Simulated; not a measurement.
Values are calculated unless marked as measured or tabulated.
Species: Ra71+. Configuration: [Ne] 3s2 3p5 (the NIST ground configuration). Level of theory: Dirac Kohn-Sham, PBEsol, spin-unpolarised, spherical densities, point nucleus; open shells are shared between the two j in proportion to 2j + 1; speed of light set to 1370.36 atomic units (10 times the physical value, a model run) (a radial shooting solver on a logarithmic mesh with Libxc functionals).

Radial electron density D(r) = 4 pi r^2 rho(r):

```
   r/bohr * D(r) (the largest magnitude, 142, reaches the edge; | marks zero)
 0.001511 |   *
  0.00169 |    *
 0.001875 |     *
 0.002097 |      *
 0.002327 |        *
 0.002603 |         *
 0.002911 |           *
  0.00323 |             *
 0.003613 |                *
 0.004009 |                  *
 0.004485 |                     *
 0.004976 |                        *
 0.005566 |                           *
 0.006225 |                              *
 0.006908 |                                 *
 0.007726 |                                    *
 0.008573 |                                      *
 0.009589 |                                         *
  0.01064 |                                          *
   0.0119 |                                           *
  0.01331 |                                           *
  0.01477 |                                          *
  0.01652 |                                         *
  0.01833 |                                        *
   0.0205 |                                       *
  0.02275 |                                       *
  0.02545 |                                       *
  0.02846 |                                         *
  0.03158 |                                            *
  0.03533 |                                               *
   0.0392 |                                                   *
  0.04384 |                                                     *
  0.04865 |                                                      *
  0.05441 |                                                    *
  0.06086 |                                               *
  0.06753 |                                         *
  0.07554 |                                 *
  0.08382 |                          *
  0.09375 |                     *
    0.104 |                   *
   0.1164 |                    *
   0.1301 |                     *
   0.1444 |                      *
   0.1615 |                     *
   0.1792 |                  *
   0.2005 |             *
   0.2224 |        *
   0.2488 |    *
   0.2783 | *
   0.3088 |*
   0.3454 *
   0.3832 *
   0.4286 *
   0.4756 *
    0.532 *
```

D(r) has 3 maxima, at r = 0.0127, 0.0479, 0.144 bohr, and minima at 0.0228, 0.108 bohr, inside which lie 1.98, 10.49 electrons.

The calculation behind this took 0.08 s (wall time) on one thread (processor not recorded).
